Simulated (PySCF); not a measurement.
Molecule: SMILES FC1=CC[Se]C1, C₄H₅FSe.

Bonds (- single, = double, # triple, : aromatic): F1-C2, C2=C3, C3-C4, C4-Se5, Se5-C6, C6-C2. C3 carries H7; C4 carries H8, H9; C6 carries H10, H11.

Frames of a GFN2-xTB Langevin trajectory at 200 K; GIAO PBE0/pcSseg-1 shieldings in PySCF 2.14.0 with density-fitted response routines, gas phase, non-relativistic; equivalent atoms averaged within each frame.

Shifts are taken against calculated references (same method and geometry level): CFCl3 for ¹⁹F (170.95 ppm); TMS for ¹³C (186.93 ppm) and ¹H (31.72 ppm); Me2Se for ⁷⁷Se (1758.31 ppm). The references are static minima.

How do the shifts (ppm) fluctuate along the trajectory?

Answers


```tsv
time (fs)	F1	C2	C3	C6	C4	Se5	H7	H10/H11	H8/H9
optimised geometry	-115.7	169.6	110.0	35.5	33.9	148	5.45	3.83	3.76
250	-114.2	170.7	115.4	39.9	36.0	332	5.38	4.20	4.18
425	-108.9	175.6	109.1	36.4	26.5	134	5.71	4.44	3.41
625	-109.3	172.8	115.6	37.9	31.1	241	5.34	4.04	3.55
800	-112.1	174.7	112.2	30.5	32.1	90	6.12	3.98	3.88
1000	-115.0	168.1	103.6	34.9	38.2	48	5.30	4.27	4.60
mean of frames	-111.9	172.4	111.2	35.9	32.8	169	5.57	4.19	3.92
standard deviation	2.8	3.1	5.0	3.5	4.5	116	0.35	0.18	0.48
```

5 frames give an uncertainty of the mean of about the standard deviation over 2.2 at best, since frames this close in time may not be independent; classical motion lacks zero-point vibration, and the reference would need the same averaging.

Cost: 6 timed runs behind this (PBE0/pcSseg-1 NMR shielding; inputs of 11 atoms) needed 25 to 57 s of wall time each (median 39 s), on one thread of Intel Xeon at 2.5 GHz (where recorded). Some hosts were shared with other jobs.
